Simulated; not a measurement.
`NB[SeH]` + `B[SiH](C)[SiH3]` → `C[SiH]([SiH3])BN` + `B[SeH]`  (redistribution)

Calculated with an electronic-structure code (gas phase, PBE0-D4/def2-TZVP geometries, no zero-point term in ΔE). CBS: MP2 limit from def2 TZ/QZ plus the TZ coupled-cluster correction, frozen cores. Functionals use def2-TZVPP. B3LYP here is the variant with VWN-RPA as its local correlation; programs differ in this. For Se outer-core shells are correlated without core-valence functions, which leaves a few kJ/mol of doubt a bond. Scalar relativity is left out up to krypton. Each species was taken in one conformer, which may not be the lowest.

`NB[SeH]`:

Cartesian coordinates in Å:
```
N -0.496 -0.513 -0.986
B 0.256 0.173 -0.040
Se -0.256 0.128 1.847
H -0.254 -0.506 -1.961
H -1.317 -1.055 -0.777
H 1.218 0.793 -0.373
H 0.850 0.980 2.289
```

`B[SiH](C)[SiH3]`:

```xyz
13

B    -0.260    1.990   -0.399
Si    0.624    0.267    0.039
C     0.936   -0.919   -1.388
Si   -0.982   -0.664    1.496
H    -0.195    2.920    0.350
H    -0.972    2.101   -1.356
H     1.860    0.431    0.861
H     1.281   -1.890   -1.026
H     1.696   -0.519   -2.063
H     0.020   -1.072   -1.963
H    -1.191    0.193    2.694
H    -2.291   -0.832    0.806
H    -0.526   -2.008    1.949
```

`C[SiH]([SiH3])BN`:

Cartesian coordinates in Å:
```
C 1.449 -0.530 -1.503
Si -0.109 -0.254 -0.477
Si -0.719 2.008 -0.580
B 0.125 -0.749 1.462
N -0.858 -1.435 2.159
H 1.305 -0.210 -2.537
H 2.284 0.036 -1.084
H 1.727 -1.587 -1.508
H -1.245 -1.019 -1.088
H -0.893 2.471 -1.986
H 0.325 2.866 0.050
H -2.000 2.249 0.143
H 1.110 -0.430 2.071
H -0.782 -1.666 3.137
H -1.718 -1.750 1.741
```

`B[SeH]`:

```xyz
5

B     0.606   -0.173   -0.099
Se   -1.145    0.303   -0.659
H     0.889   -0.221    1.055
H     1.380   -0.414   -0.972
H    -1.730    0.504    0.675
```

```csv
level,ΔE (kcal/mol)
PBE-D4,-9.0
r2SCAN-D4,-8.1
PBE,-9.0
B3LYP,-8.4
MP2/def2-QZVPP,-8.3
SCS-MP2/def2-QZVPP,-8.1
MP2/CBS(def2),-8.2
CCSD/CBS(def2),-7.9
```

(1) What does CCSD(T)/CBS give? (Estimate.)

Largest T1 diagnostic among the species: 0.013.

## Answers

(1) Computed: -8.5 kcal/mol. The listed levels differ from it by -0.5, 0.4, -0.5, 0.1, 0.2, 0.4, 0.3, 0.6 kcal/mol.

In def2-TZVPP, CCSD(T) changes the Hartree–Fock value by −2.7 kcal/mol (the triples alone add −0.6 kcal/mol) and MP2 changes it by −2.4 kcal/mol.

CCSD(T)/CBS has its own doubt, a few kJ/mol and more with outer-core shells, so smaller differences from it don't rank the levels.

Wall times of runs on species here (5 to 15 atoms): PBE-D4/def2-TZVPP single point (4 runs), 1.3 to 3.2 s each on 2 to 4 threads; PBE0-D4/def2-TZVPP single point (4 runs), 1.2 to 4 s each on 2 to 4 threads; PBE0-D4/def2-TZVP relaxation (4 runs), 9.5 to 26 s each on 2 to 4 threads; MP2/def2-QZVPP single point (3 runs), 18 to 33 s each on 2 to 4 threads; PBE0-D4/def2-TZVP vibrational analysis (3 runs), 31 s to 2.6 min each on 2 to 4 threads; CCSD(T)/def2-QZVPP single point, 3.2 min on 2 threads. They ran on Arm Neoverse V1 or Arm Neoverse V2 (where recorded). Some hosts were shared with other jobs. The program was a development build.
